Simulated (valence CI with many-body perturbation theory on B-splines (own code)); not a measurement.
Ladder of approximations for Cf⁷⁵⁺

Computed by configuration interaction combined with many-body perturbation theory (CI+MBPT): five valence electrons over a frozen Dirac-Fock core [Ar], a basis of 7 s, 7 p, 8 d, 6 f, 4 g, 1 h functions for each j, with the one-electron correlation potential Σ1, the two-electron term Σ2, the three-electron term Σ3, Breit, model QED; selected CI, second order for the rest (own B-spline code, finite nucleus).

The last digits are not significant, and no measured levels were compared; by estimate large intervals hold to a few tenths of a per cent, small ones and those within an open d or f shell to about a per cent. The list stops below the first excitations out of the core. Only levels of the ground parity were solved; by the run's estimate the other parity begins above the list, which can be wrong where configurations are misplaced.

Each rung adds one term. CI alone is the Dirac-Coulomb CI over the frozen core; QED comes last and gives the full result, which names the levels. Energies are above (3d3/2^4 3d5/2) J=5/2 on the same rung, in eV.

Levels are named by their leading jj configuration (3d3/2^4 stands for four electrons in 3d with j = 3/2), which in mixed levels can hold well under half, so a name can repeat and another be missing. Letters in brackets count levels of one name in rising energy.

```csv
Level,CI alone,Σ1,Σ2,Σ3,Breit,QED,Full
(3d3/2^3 3d5/2^2) J=5/2 [a],251.88,+0.639,+1.206,+0.204,-4.653,+0.638,249.92
(3d3/2^3 3d5/2^2) J=11/2,272.18,+0.642,+1.372,-0.020,-10.635,+0.637,264.18
(3d3/2^3 3d5/2^2) J=7/2 [a],268.66,+0.641,+1.010,+0.153,-6.648,+0.636,264.45
(3d3/2^3 3d5/2^2) J=3/2 [a],270.90,+0.642,+0.738,+0.054,-4.157,+0.636,268.81
(3d3/2^3 3d5/2^2) J=9/2,280.19,+0.645,+0.989,+0.095,-8.291,+0.638,274.27
(3d3/2^3 3d5/2^2) J=5/2 [b],285.75,+0.647,+0.517,+0.223,-6.514,+0.638,281.26
(3d3/2^3 3d5/2^2) J=7/2 [b],291.67,+0.648,+0.572,+0.005,-6.726,+0.637,286.80
(3d3/2^3 3d5/2^2) J=1/2,293.39,+0.654,+0.263,+0.182,-4.726,+0.642,290.40
(3d3/2^3 3d5/2^2) J=3/2 [b],318.97,+0.660,-0.042,+0.109,-3.616,+0.641,316.73
```

The middle columns are the shifts that each term adds.

Q: How does the ionisation energy move along the ladder, and which term matters most?

A: CI alone 9655.9, + Σ1 9658.0, + Σ2 9669.5, + Σ3 9669.8, + Breit 9663.5, + QED 9663.4 eV. The largest step is Σ2, 11.5 eV. NIST lists 9660 ± 100 eV (theoretical).

Timing: the run behind this took 82 s (wall time) on one thread of Arm Neoverse V1. The host was shared with other jobs, which can slow a run.
